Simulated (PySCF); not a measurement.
**Bond length, frequency and bond energy of TeAt by level of theory**

State: ²Π (doublet), unpaired electrons π ↑. Set-up: Te def2-SVP with ECP28, At def2-SVP with ECP60; scalar-relativistic core potentials (PySCF 2.14). De refers to Te + At in their high-spin ground configurations, without counterpoise correction. The functionals are run spin-unrestricted. A positive dipole means Te(−)At(+). Levels whose curve was spin-contaminated or gave no clean fit are not listed.

```csv
Level,Re (Å),ωe (cm⁻¹),De (eV),μ (D),"CPU s a point (SCF and correlation, without the integrals)"
UHF,2.803,177,0.470,-0.57,0.17
UHF-CCSD,2.817,176,1.36,n/a,n/a
UHF-CCSD(T),2.821,174,1.46,n/a,12
PBE,2.787,181,2.22,0.39,0.76
r²SCAN,2.775,185,1.98,0.24,1
PBE0,2.762,189,1.95,0.12,1.2
MN15,2.773,184,1.75,-0.10,1.2
BHandHLYP,2.777,186,1.58,-0.17,0.68
B2PLYP,2.793,182,1.74,-0.25,0.81
```

The bond length runs from 2.762 Å (PBE0) to 2.821 Å (UHF-CCSD(T)). De spans 0.47 eV (UHF, mean field) to 2.22 eV (PBE, GGA). Correlation at CCSD(T) changes the Hartree–Fock bond energy by +0.99 eV; the triples alone change it by +0.10 eV.

Correlated steps freeze 8 core orbitals. Correlated levels converge slowly with the basis: in double zeta they bind strong bonds too weakly, by up to about 1 eV, and carry superposition errors of some tenths. These are scalar-relativistic numbers at best; spin–orbit coupling would shift them, the dissociation energy most. B2PLYP dipoles, levels and charges come from its SCF part alone. The state was picked by a PBE0 search and need not be the measured ground state.

The whole job (state search and all levels along the bond) took about 3.1 min on 1 thread of Arm Neoverse V1 (shared host), peak memory 0.57 GiB.
